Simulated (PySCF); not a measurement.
ClSe, charge +1, singlet, at a GFN2-xTB geometry. The ion is isovalent with O2, so its ground state is expected to be a triplet, and the singlet run here is an excited state.

PySCF was given this input:
```python
from pyscf import gto, scf, mcscf, mrpt
import numpy

mol = gto.Mole()
mol.atom = '''
    Se   -0.000000   -0.000000   -0.679303
    Cl    0.000000    0.000000    1.358606
'''
mol.basis = '6-31g*'
mol.charge = 1
mol.spin = 0
mol.verbose = 4
mol.build()

mf = scf.RHF(mol)
mf.kernel()
mc = mcscf.CASSCF(mf, 3, 4)
mc.fix_spin_(ss=0.0)
mc.kernel()
occ = numpy.linalg.eigvalsh(mc.fcisolver.make_rdm1(mc.ci, mc.ncas, mc.nelecas))[::-1]
ss = mc.fcisolver.spin_square(mc.ci, mc.ncas, mc.nelecas)[0]
print('natural occupations', occ.round(4), ' <S^2>', round(ss, 4))
e2 = mrpt.NEVPT(mc).kernel()
print('E(NEVPT2) = %.10f' % (mc.e_tot + e2))
```

### Question
What does this run give for the SCF-reference Mulliken (on the basis functions themselves) charges in atom order, SCF-reference HOMO-LUMO gap, SCF-reference HOMO energy, nuclear repulsion energy, total energy?

### Answer

The SCF-reference Mulliken (on the basis functions themselves) charges in atom order comes out as Se1 0.79, Cl2 0.21, the SCF-reference HOMO-LUMO gap is 7.90 eV and the SCF-reference HOMO energy is -17.43 eV. The nuclear repulsion energy is 150.0874 Eh. The total energy (NEVPT2) is -2859.0458 Eh. The RHF reference puts two electrons into one of two π* orbitals that are degenerate by symmetry, so its gap and HOMO energy belong to a symmetry-broken singlet, not to the ground state. The three active orbitals also leave out one π orbital, so CASSCF doesn't treat the two π* orbitals alike.
